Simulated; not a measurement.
`OCC=S` + `[OH][AlH2]` → `[AlH2][O]C=S` + CH₃OH  (substitution at a C–C bond)

Computed with an electronic-structure code on PBE0-D4/def2-TZVP structures; ΔE is electronic, products minus reactants. CCSD(T)/CBS adds triple-zeta CCSD(T) − MP2 to the extrapolated MP2 energy (def2 sets, frozen cores). This one scheme is used for every species. Functionals use def2-TZVPP. HSE06 is defined as in plane-wave codes. Each species was taken in one conformer, which may not be the lowest.

`OCC=S`:

Z-matrix (Å, degrees):
```
C
C 1 1.484
O 1 1.384 2 115.3
H 1 1.104 2 107.0 3 -123.8
H 1 1.104 2 107.0 3 123.8
S 2 1.609 1 123.9 3 0.0
H 2 1.092 1 114.9 3 -180.0
H 3 0.973 1 106.4 2 -0.0
```

`[OH][AlH2]`:

Z-matrix (Å, degrees):
```
Al
O 1 1.696
H 1 1.585 2 119.7
H 1 1.577 2 116.0 3 -180.0
H 2 0.956 1 123.4 3 -0.0
```

`[AlH2][O]C=S`:

```xyz
7

Al   -1.093   -0.888    0.300
O     0.332   -0.301   -0.477
C     1.045    0.798   -0.322
S     2.370    1.169   -1.163
H    -1.713    0.023    1.428
H    -1.604   -2.278   -0.218
H     0.663    1.477    0.451
```

CH₃OH:

```xyz
6

C    -0.187   -0.268    0.142
O     0.028    0.927   -0.572
H    -1.259   -0.464    0.123
H     0.127   -0.191    1.190
H     0.324   -1.125   -0.315
H     0.967    1.121   -0.567
```

(1) Is it downhill or uphill in electronic energy at CCSD(T)/CBS, and by how much? (Estimate.)

(2) What do these levels give: HSE06-D4, PBE-QIDH, PBE0, RPA@PBE/def2-TZVPP, CCSD(T)/def2-SVP, HF/def2-QZVPP? (Estimate.)

(3) What do rigid-rotor, harmonic-oscillator terms from PBE0-D4/def2-TZVP frequencies (298.15 K, 1 bar) make of the CCSD(T)/CBS value? (Estimate.)

Largest T1 diagnostic among the species: 0.018.

Results:

(1) The program gave: Uphill: ΔE = +6.8 kcal/mol.

(2) The calculation gave: HSE06-D4 5.7, PBE-QIDH 6.2, PBE0 5.6, RPA@PBE/def2-TZVPP 4.0, CCSD(T)/def2-SVP 3.1, HF/def2-QZVPP 1.5 kcal/mol.

(3) The calculation gave: ΔZPE = +0.2 kcal/mol, ΔH = +7.5 kcal/mol, ΔS = 18 J/(mol·K), ΔG = +6.2 kcal/mol.

Leaving LDA and LC-ωPBE aside and taking each functional with its dispersion term where it has one, the values, not all of them listed here, spread over 2.2 kcal/mol, from BHLYP-D4 to PBE-QIDH. LDA lies +3.0 kcal/mol from PBE without D4. In def2-TZVPP, CCSD(T) changes the Hartree–Fock value by +4.5 kcal/mol (the triples alone add +0.3 kcal/mol) and MP2 changes it by +5.2 kcal/mol.

Wall-clock times of runs on species here (5 to 8 atoms): CCSD(T)/def2-SVP single point (4 runs), 0.51 to 2.8 s each; PBE0-D4/def2-TZVPP single point (4 runs), 0.7 to 2.7 s each; BHLYP-D4/def2-TZVPP single point (4 runs), 0.86 to 3 s each; CCSD(T)/def2-TZVPP single point (4 runs), 2.9 to 64 s each; MP2/def2-QZVPP single point (2 runs), 5.5 to 28 s each; CCSD(T)/def2-QZVPP single point (2 runs), 30 to 87 s each. They ran on 2 threads of AMD EPYC 9R45 or Arm Neoverse V1 (where recorded). Some hosts were shared with other jobs. The program was a development build.
